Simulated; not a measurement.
The numbers below are computed, except where a source is named.
The seaborgium ion Sg+ inside a hard spherical wall (all orbitals vanish at R), configuration held at [Rn] 5f14 6d3 7s2 and not refilled when levels cross. Code: a radial shooting solver on a logarithmic mesh with Libxc functionals. Model: scalar-relativistic Kohn-Sham, LDA (Slater exchange, VWN5 correlation), spin-polarised, spherical densities, point nucleus; open shells are filled with parallel spins first (spin-orbit coupling, left out, can overturn this in heavy ions). Eigenvalues in eV for spin up, with the zero of energy where the potential of the charges vanishes at infinity; a dash marks a level that is unbound or too diffuse for the functional's potential to be trusted. A positive occupied level is held by the wall or, in an anion where self-interaction has pushed it up, behind a barrier. The pressure on the wall is -dE/dV.

R (bohr) = free: E (hartree) -40514.5550; kinetic (hartree) 51859.508; e(6p) -50.106; e(5f) -39.039; e(7s) -15.060; e(6d) -12.715; e(7p, empty) -7.262; e(7d, empty) -2.154; pressure (GPa) 0
R (bohr) = 20: E (hartree) -40514.5550; kinetic (hartree) 51859.508; e(6p) -50.106; e(5f) -39.039; e(7s) -15.060; e(6d) -12.715; e(7p, empty) -7.262; e(7d, empty) -2.149; pressure (GPa) < 0.0001
R (bohr) = 12: E (hartree) -40514.5550; kinetic (hartree) 51859.508; e(6p) -50.106; e(5f) -39.039; e(7s) -15.060; e(6d) -12.715; e(7p, empty) -7.260; e(7d, empty) -1.911; pressure (GPa) < 0.0001
R (bohr) = 8: E (hartree) -40514.5544; kinetic (hartree) 51859.517; e(6p) -50.074; e(5f) -39.006; e(7s) -15.034; e(6d) -12.686; e(7p, empty) -7.111; e(7d, empty) -0.252; pressure (GPa) 0.0384
R (bohr) = 7: E (hartree) -40514.5516; kinetic (hartree) 51859.549; e(6p) -49.970; e(5f) -38.897; e(7s) -14.944; e(6d) -12.594; e(7p, empty) -6.795; e(7d, empty) 1.263; pressure (GPa) 0.270
R (bohr) = 6: E (hartree) -40514.5374; kinetic (hartree) 51859.682; e(6p) -49.599; e(5f) -38.505; e(7s) -14.593; e(6d) -12.257; e(7p, empty) -5.857; e(7d, empty) 4.323; pressure (GPa) 1.86
R (bohr) = 5: E (hartree) -40514.4674; kinetic (hartree) 51860.190; e(6p) -48.456; e(5f) -37.272; e(7s) -13.313; e(6d) -11.163; e(7p, empty) -3.073; e(7d, empty) 11.028; pressure (GPa) 13.0
R (bohr) = 3.5: E (hartree) -40513.5819; kinetic (hartree) 51864.814; e(6p) -42.266; e(5f) -30.279; e(7s) -2.478; e(6d) -3.849; e(7p, empty) 16.144; e(7d, empty) 44.262; pressure (GPa) 313
R (bohr) = 3: E (hartree) -40512.2099; kinetic (hartree) 51871.264; e(6p) -36.660; e(5f) -23.881; e(7s) 10.911; e(6d) 3.977; e(7p, empty) 37.181; e(7d, empty) 74.651; pressure (GPa) 1120
R (bohr) = 2: E (hartree) -40494.7673; kinetic (hartree) 51944.600; e(6p) 7.797; e(5f) 18.633; e(7s) 130.18; e(6d) 67.821; e(7p, empty) 195.53; e(7d, empty) 270.74; pressure (GPa) 28900
R (bohr) = 1.5: E (hartree) -40435.4446; kinetic (hartree) 52164.751; e(6p) 125.37; e(5f) 100.56; e(7s) 410.46; e(6d) 223.70; e(7p, empty) 528.72; e(7d, empty) 644.30; pressure (GPa) 254000

Time and hardware: 11 timed runs behind this took 0.5 to 0.59 s of wall time each (median 0.55 s), on one thread (processor not recorded).
